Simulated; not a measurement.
The curium ion Cm30+, configuration [Kr] 4d10 4f14 5s2 5p4.

Method: scalar-relativistic Kohn-Sham, r2SCAN, spin-polarised, spherical densities, finite nucleus; open shells are filled with parallel spins first (spin-orbit coupling, left out, can overturn this in heavy ions); meta-GGA in the generalised Kohn-Sham scheme; Fermi nuclear charge, rms radius 5.8153 fm; computed with a radial shooting solver on a logarithmic mesh with Libxc functionals.

Energy parts (Ry):
total: -61631.3748
kinetic: 73900.3231
electron-nucleus: -152996.3437
Hartree: 18416.5958
exchange-correlation: -951.9500

Orbitals (lengths in bohr, moments of r in powers of bohr; <r^-3> diverges for s and p1/2):
orbital  occ.  eigenvalue (Ry)  <r^-3>      <r^2>  <1/r>
1s up       1        -9533.762       -  0.0002317  132.6
1s down     1        -9533.676       -  0.0002317  132.6
2s up       1        -1866.634       -   0.003439  31.32
2s down     1        -1866.613       -   0.003439  31.32
2p up       3        -1538.858   57110   0.003147  25.52
2p down     3        -1538.807   57100   0.003147  25.52
3s up       1        -525.0573       -    0.02197  11.52
3s down     1        -525.0266       -    0.02197  11.52
3p up       3        -434.6045   14160    0.02395  9.905
3p down     3        -434.5665   14150    0.02395  9.904
3d up       5        -361.0897    1508    0.02002  9.132
3d down     5        -361.0472    1508    0.02002  9.132
4s up       1        -181.9524       -    0.09940  5.066
4s down     1        -181.8752       -    0.09941  5.064
4p up       3        -152.1017    3876     0.1164  4.426
4p down     3        -152.0297    3874     0.1163  4.426
4d up       5        -123.7764   383.7     0.1248  4.012
4d down     5        -123.6930   383.9     0.1246  4.013
4f up       7        -94.66312   88.85     0.1172  3.692
4f down     7        -94.57284   89.01     0.1168  3.695
5s up       1        -83.36284       -     0.3692  2.481
5s down     1        -82.82137       -     0.3679  2.491
5p up       3        -72.62198    1212     0.4374  2.216
5p down     1        -72.06606    1214     0.4376  2.217

The highest occupied level is 5p down at -980.51 eV. The electron density at the nucleus is 9.649e+06 e/bohr^3 (large components only). The density falls to 0.001 e/bohr^3 at r = 1.40 bohr. Spin moment in Bohr magnetons: 2.

Time and hardware: the calculation behind this took 0.25 s of wall time on one thread (processor not recorded).
